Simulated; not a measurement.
**Match the barriers**

Saddle point of CH$_{4}$F$_{2}$OSi, closed shell (CH₄F₂OSi ([CH3][Si]([OH])([F])[F]) → SiOF₂ ([O][Si]([F])[F]) + CH₄; bonds formed: C2–H4; bonds broken: Si1–C2, O3–H4), PBE0-D4/def2-TZVP structure:

```xyz
9
angstrom
Si -0.8229 0.1506 0.7117
C 0.7863 -0.1138 -0.5791
O -1.8925 -0.1671 -0.3487
H -0.4764 -0.2334 -0.8455
F -0.5602 1.5952 1.2824
F -0.4697 -0.8143 1.9062
H 1.3178 -0.8633 0.0078
H 1.2394 0.8742 -0.5088
H 0.8783 -0.4279 -1.6261
```

Basis: def2-TZVPP, with def2-QZVPP for the basis limit; cores frozen in the correlated methods. B3LYP uses VWN-RPA correlation. Extrapolation: Hartree–Fock as exp(−7.88 √X), correlation as X^−2.97. Four methods, as single points on the PBE0-D4 structures, gave these electronic barriers from the start structure: 252.3, 297.9, 328.5, 373.2 kJ/mol.

Task: The methods were, in alphabetical order, B3LYP-D4, BHLYP-D4, HF, SPW92. Which gave which? (A judgement: the text doesn't fix the answer.)

Result: The calculation gives: SPW92 252.3; B3LYP-D4 297.9; BHLYP-D4 328.5; HF 373.2 kJ/mol. For comparison, CCSD(T) at an estimated basis limit (MP2 extrapolated from triple and quadruple zeta, plus CCSD(T) − MP2 in triple zeta) gives 303.5 kJ/mol.

No T1 diagnostic of these runs exceeds 0.015.

Labels in which every atom is bracketed show which atoms are joined, not bond orders.

For scale, one of the runs: CCSD(T)/def2-TZVPP, 222 basis functions, launched by `dft run in.yaml --threads 4 --pin off --events-out ev --progress --plain --max-ram 9574MiB`. Time: 2.1 min of wall clock on 4 CPU threads of an Intel Xeon; the host was shared. Peak host memory: 3.7 GiB.
